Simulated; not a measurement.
Values are calculated unless marked as measured or tabulated.
All-electron atom: neutral copernicium in [Rn] 5f13 6d10 7s2 7p1 (a chosen configuration; the ground configuration is not known).

Code: a radial shooting solver on a logarithmic mesh with Libxc functionals. Model: Dirac Kohn-Sham, LDA (Slater exchange, Perdew-Wang correlation), spin-unpolarised, spherical densities, point nucleus; open shells fill j = l - 1/2 first.

Energy parts (hartree):
| part | energy |
|---|---|
| total | -47498.2194 |
| kinetic | 69554.8021 |
| electron-nucleus | -133246.3016 |
| Hartree | 16875.2860 |
| exchange-correlation | -682.0060 |

Orbitals (lengths in bohr, moments of r in powers of bohr; <r^-3> diverges for s and p1/2):
orbital  occ.  eigenvalue (hartree)       <r^4>  <r^-3>
1s1/2       2             -7086.404   6.086e-08       -
2s1/2       2             -1440.479   7.308e-06       -
2p1/2       2             -1394.849   3.867e-06       -
2p3/2       4             -994.4446  0.00001174   74030
3s1/2       2             -385.6096   0.0002653       -
3p1/2       2             -365.5083   0.0002164       -
3p3/2       4             -268.6674   0.0004815   20110
3d3/2       4             -240.6260   0.0002894    3647
3d5/2       6             -224.1921   0.0003537    2426
4s1/2       2             -110.1458    0.005002       -
4p1/2       2             -100.7409    0.004867       -
4p3/2       4             -73.15453    0.009683    5892
4d3/2       4             -59.54186    0.009163    1046
4d5/2       6             -55.12053     0.01079   670.1
4f5/2       6             -37.24481    0.008825   182.5
4f7/2       8             -35.94424    0.009520   165.2
5s1/2       2             -28.73055     0.07227       -
5p1/2       2             -24.61354     0.07968       -
5p3/2       4             -16.66943      0.1574    1690
5d3/2       4             -10.96552      0.2075   271.4
5d5/2       6              -9.84615      0.2465   170.2
6s1/2       2              -5.29324       1.232       -
6p1/2       2              -3.81810       1.656       -
5f5/2       6              -3.11227      0.5215   34.52
5f7/2       7              -2.87432      0.5747   30.70
6p3/2       4              -2.12367       3.941   336.8
6d3/2       4              -0.50680       14.62   34.00
7s1/2       2              -0.42058       61.14       -
6d5/2       6              -0.37370       21.42   19.41
7p1/2       1              -0.14695       212.4       -
7p3/2       0              -0.04480        1252   14.83

The highest occupied level is 7p1/2 at -3.999 eV. The density falls to 0.001 e/bohr^3 at r = 4.43 bohr. Summed over all electrons, <r^2> = 82.87 bohr^2, which gives a Langevin (diamagnetic) susceptibility term of -65.6 x 10^-6 cm^3/mol.

Timing: the run behind this took 0.27 s on one thread (processor not recorded).
